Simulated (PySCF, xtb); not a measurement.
Ga(F)(Me)2(OH2) (C₂H₈FGaO), SMILES O.[Ga]([F])([CH3])[CH3] (of its parts, which are bonded in the computed structure), neutral, multiplicity 1.

Harmonic wavenumbers (cm⁻¹) from GFN2-xTB in xtb at its own minimum, in rising order: 61, 71, 76, 82, 104, 116, 137, 165, 227, 354, 396, 460, 484, 530, 635, 638, 664, 682, 1269, 1278, 1443, 1446, 1455, 1457, 1461, 2957, 2963, 2972, 2973, 2975, 2977, 3502, 3523.

**Question.** What does PySCF with PBE-D3(BJ)/def2-SVP give at its own minimum? (Estimate from the structure and the level; the computed values follow.)

**Answer.** 49, 63, 119, 138, 146, 173, 241, 267, 405, 521, 540, 562, 593, 661, 681, 714, 738, 882, 1170, 1172, 1378, 1381, 1385, 1389, 1581, 2975, 2982, 3076, 3082, 3084, 3093, 3260, 3721. Paired by order, the mean absolute difference is 96 cm⁻¹ and the zero-point energies are 57.9 and 60.4 kcal/mol.
